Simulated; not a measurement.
A set of 12 reactions (ligand exchange), with CCSD(T)/CBS values in kJ/mol:

```json
{"reaction": "`FBOCS` + `C#C[SeH]` → `C#C[Se]BF` + `OCS`", "ΔE": "83.2"}
{"reaction": "`CO[SiH2][BH][AlH2]` + `CC(O)O` → `CC(O)[O][AlH2]` + `B[SiH2]OC`", "ΔE": "-150.0"}
{"reaction": "`BC=O` + `N=C=N` → `BN=C=N` + `C=O`", "ΔE": "-121.6"}
{"reaction": "`O[SiH2][SiH2][GeH3]` + `NB(O)Cl` → `NB(Cl)[O][GeH3]` + `O[SiH2][SiH3]`", "ΔE": "9.1"}
{"reaction": "`O=C[NH][GeH3]` + `C[SiH2]N` → `C[SiH2][NH][GeH3]` + `NC=O`", "ΔE": "6.2"}
{"reaction": "`OC([SiH3])([SiH3])S` + `NC(O)(F)F` → `NC(F)(F)O[SiH3]` + `OC([SiH3])S`", "ΔE": "-78.2"}
{"reaction": "`B[CH](C)[ZnH]` + `N=C=N` → `BN=C=N` + `C[CH2][ZnH]`", "ΔE": "-53.7"}
{"reaction": "`OB([SiH3])O[SiH3]` + `[OH][Al]([OH])[OH]` → `[OH][Al]([OH])[O][SiH3]` + `OB(O)[SiH3]`", "ΔE": "-7.3"}
{"reaction": "`NBCl` + HBr → `NBBr` + HCl", "ΔE": "5.1"}
{"reaction": "`C=C([SiH3])[SiH2][SiH3]` + `C[O][GeH]([OH])[Cl]` → `C[O][GeH]([Cl])[O][SiH3]` + `C=C([SiH3])[SiH3]`", "ΔE": "-99.3"}
{"reaction": "`B[SiH](F)OC` + `CCCO` → `BOCCC` + `CO[SiH2]F`", "ΔE": "-182.6"}
{"reaction": "`C/C(O)=[CH]/[GaH2]` + `O[SiH](S)Cl` → `S[SiH](Cl)[O][GaH2]` + `C=C(C)O`", "ΔE": "-73.2"}
```

Program: an electronic-structure code. Geometries: PBE0-D4/def2-TZVP. ΔE: electronic, gas phase. CBS: MP2 limit from def2 TZ/QZ plus the TZ coupled-cluster correction, frozen cores. This one scheme is used for every species. Functionals use def2-TZVPP. B3LYP here is the variant with VWN-RPA as its local correlation; programs differ in this. For Br, Ga, Ge, Se outer-core shells are correlated without core-valence functions, which leaves a few kJ/mol of doubt a bond. Scalar relativity is left out up to krypton. One conformer a species, not always the lowest.

Q: Give the mean, mean absolute and largest difference (level minus CCSD(T)/CBS, kJ/mol) for: PBE0-D4, B3LYP-D4, ωB97M-V, r2SCAN, PBE0, B3LYP, HF/def2-TZVPP, MP2/def2-TZVPP, SCS-MP2/def2-TZVPP, CCSD/def2-TZVPP, CCSD(T)/def2-TZVPP, SCS-MP2/def2-QZVPP, MP2/CBS(def2), CCSD/CBS(def2). (Estimate.)

A: the program gave:
| level | mean | mean absolute | largest |
| --- | --- | --- | --- |
| PBE0-D4 | 5.2 | 6.7 | 19.7 |
| B3LYP-D4 | -2.4 | 4.3 | -14.1 |
| ωB97M-V | -0.2 | 2.0 | 6.5 |
| r2SCAN | 1.9 | 3.2 | 9.6 |
| PBE0 | 4.7 | 6.7 | 20.4 |
| B3LYP | -3.4 | 5.9 | -19.0 |
| HF/def2-TZVPP | -13.1 | 16.8 | -30.0 |
| MP2/def2-TZVPP | -3.4 | 3.7 | -11.2 |
| SCS-MP2/def2-TZVPP | -5.8 | 6.6 | -13.1 |
| CCSD/def2-TZVPP | -2.2 | 3.5 | -6.9 |
| CCSD(T)/def2-TZVPP | -0.5 | 1.6 | -4.5 |
| SCS-MP2/def2-QZVPP | -5.8 | 6.2 | -12.5 |
| MP2/CBS(def2) | -2.8 | 3.5 | -10.7 |
| CCSD/CBS(def2) | -1.7 | 2.4 | -5.3 |

The largest T1 diagnostic in the set is 0.021, for `BC=O` (customary mark 0.02).

CCSD(T)/CBS is a level of theory with its own doubt, and the functionals carry their triple-zeta basis error, so these figures describe this set and don't rank the functionals.

Wall-clock times of runs on species here (2 to 15 atoms): PBE0-D4/def2-TZVPP single point (46 runs), 0.2 to 6 s each on 2 to 4 threads, plus one NVIDIA H100 GPU for 2 of the runs; CCSD(T)/def2-QZVPP single point (5 runs), 0.95 to 27 s each on 2 to 4 threads, plus one NVIDIA H100 GPU for one of the runs; B97M-V/def2-TZVPP single point (34 runs), 0.7 to 18 s each on 2 to 4 threads; MP2/def2-QZVPP single point (38 runs), 5.5 to 38 s each on 2 to 4 threads, plus one NVIDIA H100 GPU for 2 of the runs; PBE0-D4/def2-TZVP relaxation (46 runs), 0.65 s to 3 min each on 2 to 4 threads, plus one NVIDIA H100 GPU for 3 of the runs; PBE0-D4/def2-TZVP vibrational analysis (34 runs), 1.5 s to 5.4 min each on 2 to 4 threads. They ran on various AMD EPYC, Arm Neoverse and Intel Xeon processors (where recorded). Some hosts and some GPUs were shared, and the program was a development build.
